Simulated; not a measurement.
Reactions of CH₅BFNSi (`BN1[SiH2]C1F`).

Calculated with an electronic-structure code (gas phase, PBE0-D4/def2-TZVP geometries, no zero-point term in ΔE). CCSD(T)/CBS is the MP2 limit (def2-TZVPP, def2-QZVPP) plus CCSD(T) − MP2 in def2-TZVPP, frozen cores. This one scheme is used for every species. For Se outer-core shells are correlated without core-valence functions, which leaves a few kJ/mol of doubt a bond. Scalar relativity is left out up to krypton. One conformer a species, not always the lowest. Close contacts that the SMILES don't draw, and that count in the energies: Se···B 2.27 Å in `BC(N)=[Se]`; S···B 2.17 Å in `BC=S`.

| reaction | CCSD/CBS(def2) (kJ/mol) | CCSD(T)/CBS(def2) (kJ/mol) |
| --- | --- | --- |
| `BN1[SiH2]C1F` + `NC=[Se]` → `BC(N)=[Se]` + `FC1N[SiH2]1` | 78 | 74 |
| `BN1[SiH2]C1F` + `N=CO` → `BOC=N` + `FC1N[SiH2]1` | 19 | 21 |
| `BN1[SiH2]C1F` + `C=CS` → `BSC=C` + `FC1N[SiH2]1` | 26 | 23 |
| `BN1[SiH2]C1F` + `C=C=N` → `BN=C=C` + `FC1N[SiH2]1` | 10 | 9 |
| `BN1[SiH2]C1F` + `[CH3][AlH][O][SiH2]C` → `[BH2][AlH][O][SiH2]C` + `CN1[SiH2]C1F` | 231 | 234 |
| `BN1[SiH2]C1F` + `C[SiH2]O` → `BO[SiH2]C` + `FC1N[SiH2]1` | -10 | -9 |
| `BN1[SiH2]C1F` + `C[N](C)[ZnH]` → `B[N](C)[ZnH]` + `CN1[SiH2]C1F` | -37 | -38 |
| `BN1[SiH2]C1F` + `CC=S` → `BC=S` + `CN1[SiH2]C1F` | 158 | 152 |

Largest T1 diagnostic: 0.021, for `BC=S`.

Wall-clock times of runs on species here (6 to 14 atoms): PBE0-D4/def2-TZVPP single point (19 runs), 0.6 to 3.9 s each on 2 to 4 threads; CCSD(T)/def2-QZVPP single point (5 runs), 12 s to 9.2 min each on 2 to 4 threads, plus one NVIDIA H100 GPU for one of the runs. They ran on various AMD EPYC, Arm Neoverse and Intel Xeon processors (where recorded). Some hosts and some GPUs were shared, and the program was a development build.
